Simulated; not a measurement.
Values are calculated unless marked as measured or tabulated.
All-electron atom: Md LXVI in [Kr]. Code: a radial shooting solver on a logarithmic mesh with Libxc functionals. Model: Dirac Kohn-Sham, PBE, spin-unpolarised, spherical densities, point nucleus.

Normalised radial functions P(r) = r R(r) (large component), r in bohr:

```
   r/bohr * 3d3/2, o 4s1/2, + 4p3/2 (the largest magnitude, 2.98, reaches the edge; | marks zero, & curves that meet)
0.0004969                             &  o
0.0006317                             &  o
0.0007966                             &   o
 0.001013                             &   o
 0.001277                             &    o
 0.001624                             &    o
 0.002064                             &     o
 0.002603                             *+    o
 0.003309                             *+    o
 0.004207                             *+    o
 0.005305                             * +   o
 0.006744                             * +  o
 0.008505                             |* +o
  0.01081                             |*o  +
  0.01374                            o| *   +
  0.01733                         o   |  *    +
  0.02204                      o      |   *    +
  0.02801                    o        |      *  +
  0.03533                    o        |       + *
  0.04491                       o     |    +         *
  0.05664                             +o                  *
    0.072                      +      |        o              *
  0.09153                 +           |             o            *
   0.1154                 +           |          o              *
   0.1467                         +   o                    *
   0.1851                o            |       +     *
   0.2352        o                    |      *           +
   0.2991          o                  |  *                +
   0.3771                  o          |*           +
   0.4794                         o   *     +
   0.6095                            o*+
   0.7686                             &
```

3d3/2: eigenvalue -8722.1 eV, 0 radial nodes, <r> = 0.117 bohr, 90 % of the charge inside 0.181 bohr. 4s1/2: eigenvalue -5385.7 eV, 3 radial nodes at r = 0.0129, 0.0549, 0.146 bohr, <r> = 0.251 bohr, 90 % of the charge inside 0.357 bohr. 4p3/2: eigenvalue -4683.9 eV, 2 radial nodes at r = 0.0559, 0.160 bohr, <r> = 0.274 bohr, 90 % of the charge inside 0.391 bohr.

Cost: the run behind this took 0.1 s of wall time on one thread (processor not recorded).
